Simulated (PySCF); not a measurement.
## Computed properties of In(Cl)3(SH2) (Cl3H2InS), SMILES S.[Cl][In]([Cl])[Cl] (of its parts, which are bonded in the computed structure), neutral, multiplicity 1

In(Cl)3(SH2) (Cl₃H₂InS), SMILES S.[Cl][In]([Cl])[Cl] (of its parts, which are bonded in the computed structure), neutral, multiplicity 1. Geometry: B3LYP-D3(BJ)/def2-SVP. The structure was generated by enumeration; whether it is a known compound was not checked. The def2 effective core potentials stand for the cores of In; spin–orbit coupling is left out. The values are those of a single conformer. All values are computed for the isolated molecule unless a solvent is named; none is compared with measurement here.

**Structure.** The optimised structure has Cs symmetry. All 15 harmonic modes at B3LYP-D3(BJ)/def2-SVP (PySCF) are real, so it is a minimum.

**Vibrations.** The strongest infrared lines (harmonic, unscaled, degenerate partners summed) lie at 440 cm⁻¹ (66 km/mol, H 89 %), 379 cm⁻¹ (61 km/mol, Cl 68 %, In 28 %), 369 cm⁻¹ (56 km/mol, Cl 70 %, In 27 %). The softest mode is at 59 cm⁻¹ and the zero-point energy is 13.2 kcal/mol.

**Electronic structure.** B3LYP/def2-TZVP (PySCF) places the frontier levels at -8.64 and -2.77 eV, a gap of 5.87 eV, and gives a dipole moment of 4.21 D and a mean polarisability of 95.3 bohr³. PBE/def2-TZVP (PySCF) at the same geometry gives -7.50 and -3.34 eV, so its gap is 1.71 eV narrower. An orbital gap is neither the optical nor the fundamental gap.

**Excitations.** TDDFT-CAM-B3LYP/def2-SVPD (PySCF) has S1 at 5.30 eV (234 nm, f = 0.001, dark); the most intense of the 10 singlets computed lies at 7.16 eV (f = 0.20). T1 (TDA) is at 4.94 eV. TDDFT-PBE/def2-SVPD (PySCF) puts S1 at 4.19 eV. No vertical singlet excitation falls in the visible range (under 3.1 eV).
